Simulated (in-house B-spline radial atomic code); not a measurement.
Configurations of Db IX (Db8+), with energies counted from [Rn] 5f11. Computed with an all-electron radial atomic-structure program (B-spline basis): Dirac-Hartree-Fock, average of configuration, Fermi nucleus of rms radius 5.95995 fm. Energies include first-order Breit, QED and recoil terms.

Occupations are held fixed; configurations that lie above the ionisation limit could autoionise.

```
                  configuration  E - E(ref) (eV)  highest orbital  its <r> (bohr)
[Xe] 4f14 5d10 5f11 6s2 6p5 6d1           51.303            6d5/2           1.627
                  [Rn] 5f10 8p1           103.93            8p3/2           4.044
                  [Rn] 5f10 9d1           123.83            9d5/2           6.735
                  [Rn] 5f10 7g1           125.77            7g7/2           6.141
[Xe] 4f14 5d10 5f11 6s2 6p5 9g1           138.63            9g7/2           11.26
 [Xe] 4f14 5d9 5f11 6s2 6p6 9g1           309.04            9g7/2           11.13
```

Order these further configurations by energy, lowest first.
A. [Xe] 4f14 5d9 5f11 6s2 6p6 8g1
B. [Xe] 4f14 5d9 5f11 6s2 6p6 9p1
C. [Xe] 4f14 5d9 5f12 6s2 6p6
D. [Xe] 4f14 5d10 5f11 6s2 6p5 8s1
E. [Xe] 4f14 5d9 5f11 5g1 6s2 6p6

D (99.704 eV), C (172.73 eV), E (277.09 eV), B (292.08 eV), A (305.03 eV).

How far above the reference does [Rn] 5f10 10g1 lie?

138.38 eV; its least bound orbital is 10g7/2 with <r> = 14.2 bohr.

Timing: 13 timed runs behind this took 1.7 to 3.5 s of wall time each (median 3 s), on one thread (processor not recorded).
